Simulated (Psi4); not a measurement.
CH₂NO (SMILES N[C]=O), doublet, geometry from GFN2-xTB.

Input for Psi4:
```
memory 2 GB

molecule {
0 2
O    -0.26239492    1.20792016   -0.01400583
C    -0.41467571    0.01679901    0.00061495
N     0.43485650   -0.99377497    0.01109142
H     0.09501155   -1.93993374    0.02313653
H     1.44820656   -0.86779678    0.00758046
}

set {
  basis 6-31g*
  reference uks
}

energy('pbe0')
print_variables()
```

Problem. What does this run give for the number of basis functions, total energy, nuclear repulsion energy, <S^2>, dipole moment?

Solution. 
```json
{
 "number_of_basis_functions": "49",
 "total_energy": "-169.0444 Eh",
 "nuclear_repulsion_energy": "64.4542 Eh",
 "<S^2>": "0.753",
 "dipole_moment": "3.83 D"
}
```

These values belong to the state on which the SCF converged, which isn't shown to be the lowest.
